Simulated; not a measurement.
The technetium ion Tc4+, configuration [Ar] 3d10 4p6 4d3 5p2 (not the ground configuration). All-electron calculation, Dirac Kohn-Sham, B86b exchange with PBE correlation, spin-unpolarised, spherical densities, point nucleus; open shells fill j = l - 1/2 first. Program: a radial shooting solver on a logarithmic mesh with Libxc functionals.

Normalised radial functions P(r) = r R(r) (large component), r in bohr:

| r | 3p3/2 | 4p3/2 | 4d3/2 |
|---|---|---|---|
| 0.001351 | 0.0018 | 0.0007 | 0.0000 |
| 0.001787 | 0.0030 | 0.0013 | 0.0000 |
| 0.002365 | 0.0052 | 0.0022 | 0.0000 |
| 0.003129 | 0.0089 | 0.0037 | 0.0000 |
| 0.00414 | 0.0152 | 0.0064 | 0.0001 |
| 0.005477 | 0.0257 | 0.0108 | 0.0001 |
| 0.007247 | 0.0430 | 0.0180 | 0.0003 |
| 0.009589 | 0.0710 | 0.0297 | 0.0007 |
| 0.01269 | 0.1155 | 0.0483 | 0.0014 |
| 0.01679 | 0.1837 | 0.0769 | 0.0030 |
| 0.02221 | 0.2839 | 0.1187 | 0.0064 |
| 0.02939 | 0.4219 | 0.1762 | 0.0131 |
| 0.03889 | 0.5946 | 0.2477 | 0.0263 |
| 0.05186 | 0.7837 | 0.3248 | 0.0517 |
| 0.06862 | 0.9199 | 0.3773 | 0.0953 |
| 0.0908 | 0.9116 | 0.3652 | 0.1649 |
| 0.1201 | 0.6474 | 0.2406 | 0.2635 |
| 0.159 | 0.0733 | -0.0148 | 0.3792 |
| 0.2103 | -0.7091 | -0.3403 | 0.4743 |
| 0.2783 | -1.4106 | -0.5729 | 0.4846 |
| 0.3682 | -1.6922 | -0.5124 | 0.3412 |
| 0.4872 | -1.4359 | -0.0817 | 0.0204 |
| 0.6446 | -0.8697 | 0.5458 | -0.4106 |
| 0.8529 | -0.3617 | 1.0155 | -0.7961 |
| 1.128 | -0.0957 | 1.0542 | -0.9583 |
| 1.505 | -0.0134 | 0.7046 | -0.8180 |
| 1.991 | -0.0009 | 0.3109 | -0.5076 |
| 2.635 | 0.0000 | 0.0851 | -0.2210 |
| 3.486 | 0.0000 | 0.0127 | -0.0609 |
| 4.613 | 0.0000 | 0.0009 | -0.0093 |
| 6.104 | 0.0000 | 0.0000 | -0.0006 |
| 8.076 | 0.0000 | 0.0000 | 0.0000 |

3p3/2: eigenvalue -478.56 eV, 1 radial node at r = 0.164 bohr, <r> = 0.419 bohr, 90 % of the charge inside 0.632 bohr. 4p3/2: eigenvalue -104.39 eV, 2 radial nodes at r = 0.157, 0.506 bohr, <r> = 1.11 bohr, 90 % of the charge inside 1.62 bohr. 4d3/2: eigenvalue -61.761 eV, 1 radial node at r = 0.494 bohr, <r> = 1.32 bohr, 90 % of the charge inside 1.99 bohr.

The run behind this took 0.11 s of wall time on one thread (processor not recorded).
